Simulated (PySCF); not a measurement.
# Finite-field polarisability of S²⁺ (sulfur, charge +2)

[Ne] 3s2 3p2, high-spin 3P determinant. Calculation: PySCF 2.14, in aug-cc-pCVTZ-DK (8s7p5d3f, 75 functions); scalar relativity by spin-free X2C-1e. Frozen: [Ne]. Energy changes in a uniform field (μhartree):

| axis | F (au) | HF | MP2 | CCSD | CCSD(T) |
| --- | --- | --- | --- | --- | --- |
| x | 0.0051 | -99.976 | -95.940 | -95.484 | -95.406 |
| x | 0.0102 | -399.918 | -383.787 | -381.961 | -381.648 |
| y | 0.0052 | -99.053 | -96.032 | -94.995 | -94.894 |
| y | 0.0104 | -396.264 | -384.183 | -380.033 | -379.630 |

By symmetry the remaining axis equals y.

Derive α along x at CCSD(T) from the two fields.

With ΔE = −αF²/2 − γF⁴/24, α = −(16 ΔE(F) − ΔE(2F))/(6F²) = 7.336 bohr³.

And the mean polarisability at each level?

The components xx, yy, zz at CCSD(T) are 7.336, 7.018, 7.018, the third axis being equal by symmetry to one of the two computed. Means: HF 7.447, MP2 7.194, CCSD 7.131, CCSD(T) 7.124 bohr³.
